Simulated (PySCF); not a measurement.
The same groups moved round the core (thiophene fluoro+boryl). All species are isolated molecules in the gas phase. One relaxed conformer stands for each flexible species; it need not be the lowest. Strings in code marks are SMILES.

Level of theory: B3LYP-D3(BJ)/def2-TZVP // B3LYP-D3(BJ)/def2-SVP in PySCF. B3LYP has the VWN-RPA correlation part, as in Gaussian. Delta-SCF ions had no search for a lower state. Excitations are Tamm–Dancoff values on a coarser integration grid. The basis has no diffuse functions, so Rydberg states are missing or too high.

```json
[
 {"species": "`Bc1ccc(F)s1`", "vertical ionisation energy (Delta-SCF) (eV)": "9.18", "S1 excitation (TDA) (eV)": "4.82", "LUMO (eV)": "-2.31", "S1–T1 gap (TDA) (eV)": "1.82", "S1 oscillator strength": "0.259"},
 {"species": "`Bc1ccsc1F`", "vertical ionisation energy (Delta-SCF) (eV)": "9.03", "S1 excitation (TDA) (eV)": "4.29", "LUMO (eV)": "-2.17", "S1–T1 gap (TDA) (eV)": "1.17", "S1 oscillator strength": "0.017"},
 {"species": "`Bc1csc(F)c1`", "vertical ionisation energy (Delta-SCF) (eV)": "9.04", "S1 excitation (TDA) (eV)": "4.27", "LUMO (eV)": "-2.26", "S1–T1 gap (TDA) (eV)": "1.26", "S1 oscillator strength": "0.026"},
 {"species": "`c1c(F)c(cs1)B`", "vertical ionisation energy (Delta-SCF) (eV)": "9.16", "S1 excitation (TDA) (eV)": "4.16", "LUMO (eV)": "-2.28", "S1–T1 gap (TDA) (eV)": "0.94", "S1 oscillator strength": "0.019"},
 {"species": "`Bc1sccc1F`", "vertical ionisation energy (Delta-SCF) (eV)": "9.32", "S1 excitation (TDA) (eV)": "4.57", "LUMO (eV)": "-2.35", "S1–T1 gap (TDA) (eV)": "1.51", "S1 oscillator strength": "0.060"}
]
```
